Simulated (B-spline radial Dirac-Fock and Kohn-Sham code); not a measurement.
The free meitnerium atom: differential elastic cross section for electrons at 100 keV

Method: relativistic (Dirac) partial waves in the static field of the Dirac-Fock atom with Furness-McCarthy exchange, without polarisation or absorption potentials. Computed with a radial atomic solver.

```
θ (°)  dσ/dΩ (a₀²/sr)  Sherman function
    0             814             0.000
    1             235             0.000
    2            53.4             0.000
    3            17.6             0.000
    5            3.70             0.000
    7            1.29             0.001
   10           0.406             0.000
   15           0.110            -0.003
   20          0.0420            -0.006
   25          0.0191            -0.003
   30         0.00984             0.012
   40         0.00343             0.078
   50         0.00158             0.157
   60        0.000922             0.164
   70        0.000643             0.061
   80        0.000503            -0.118
   90        0.000421            -0.317
  100        0.000370            -0.492
  110        0.000336            -0.615
  120        0.000312            -0.672
  130        0.000297            -0.664
  140        0.000287            -0.599
  150        0.000281            -0.487
  160        0.000277            -0.342
  170        0.000275            -0.176
  180        0.000274             0.000
```

Problem. What integrated cross sections go with this distribution?

Solution. The total elastic cross section is 1.13 a₀², the first transport cross section 0.00897 a₀² and the second, weighted with (3/2) sin²θ, 0.0178 a₀². The mean deflection is ⟨1 − cos θ⟩ = 0.00796, and 0.18 % of the collisions scatter beyond 90°.

Phase shifts modulo π (rad) for κ = −1 to −5: -0.573, 0.909, 0.132, -0.365, -0.721.
